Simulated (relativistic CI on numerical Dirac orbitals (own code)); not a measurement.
One change at a time: Ra⁸⁷⁺

Base calculation: Dirac-Coulomb-Breit CI, separate exchange-only KLI orbitals for each configuration, model QED (radiative potential, 1s self-energy scaled to tabulated hydrogen-like ionisation energies).

Configuration list: 1s, 2s, 2p, 3s, 3p, 3d, 4s, 4p, 4d, 4f, 5s, 5p, 5d, 5f, 5g, 6s, 6p, 6d. Levels of other configurations are missing.

Variants: (1) QED terms removed; (2) non-relativistic limit. Shifts of the energy above 1s ²S1/2, in eV, for the lowest level and the first level of each name with at least 55 % of one term (blank where a level changes its place among those of its configuration and J or its character, or is not in the variant):

```csv
Level,Base,Δ(1),Δ(2)
1s ²S1/2,0,0,0
2p ²P°1/2,88194,+219,-9184
2s ²S1/2,88250,+183,-9239
2p ²P°3/2,91882,+218,-12872
3p ²P°1/2,105699,+224,-12056
3s ²S1/2,105716,+214,-12072
3d ²D3/2,106796,+227,-13154
3p ²P°3/2,106799,+224,-13156
3d ²D5/2,107086,+226,-13443
4p ²P°1/2,111662,+226,-12897
4s ²S1/2,111669,+221,-12904
4d ²D3/2,112120,+227,-13355
4p ²P°3/2,112121,+225,-13356
4f ²F°5/2,112243,+227,-13478
4d ²D5/2,112243,+226,-13478
4f ²F°7/2,112301,+227,-13537
5p ²P°1/2,114355,+226,-13220
5s ²S1/2,114358,+224,-13223
5d ²D3/2,114587,+227,-13451
5p ²P°3/2,114587,+226,-13452
5f ²F°5/2,114650,+227,-13514
5d ²D5/2,114650,+226,-13514
```

Run times: 3 timed runs behind this needed 0.18 to 1.1 s of wall time each, on one thread (processor not recorded).
